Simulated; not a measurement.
Calculated with an electronic-structure code (gas phase, PBE0-D4/def2-TZVP geometries, no zero-point term in ΔE). CBS: MP2 limit from def2 TZ/QZ plus the TZ coupled-cluster correction, frozen cores. DFT in def2-TZVPP. B3LYP here is the variant with VWN-RPA as its local correlation; programs differ in this. For Ge outer-core shells are correlated without core-valence functions, which leaves a few kJ/mol of doubt a bond. Scalar relativity is left out up to krypton. Each species was taken in one conformer, which may not be the lowest.

Consider the formal exchange of groups at a C–N bond: `C[NH][GeH2][OH]` + `C[CH2][Zn][F]` → `C[CH](C)[Zn][F]` + `[NH2][GeH2][OH]`.

| level | ΔE (kJ/mol) | difference from CCSD(T)/CBS |
| --- | --- | --- |
| r2SCAN-D4 | -26.3 | -0.3 |
| B2PLYP | -22.6 | 3.4 |
| PBE | -22.7 | 3.3 |
| r2SCAN | -26.1 | -0.1 |
| PBE0 | -23.5 | 2.5 |
| B3LYP | -19.9 | 6.1 |
| MP2/def2-TZVPP | -27.8 | -1.8 |
| SCS-MP2/def2-TZVPP | -24.7 | 1.3 |
| CCSD/def2-TZVPP | -24.3 | 1.7 |
| HF/CBS(def2) | -18.0 | 8.0 |
| CCSD(T)/CBS | -26.0 | 0 |

Largest T1 diagnostic among the species: 0.015.

In def2-TZVPP, CCSD(T) changes the Hartree–Fock value by −7.1 kJ/mol (the triples alone add −0.8 kJ/mol) and MP2 by −9.8 kJ/mol.

Wall times of runs on species here (8 to 12 atoms): PBE0-D4/def2-TZVPP single point (4 runs), 2.1 to 6 s each; PBE0-D4/def2-TZVP vibrational analysis (3 runs), 89 s to 2.6 min each. They ran on 2 to 8 threads of Arm Neoverse V1 or Arm Neoverse V2. The hosts were shared, and the program was a development build.
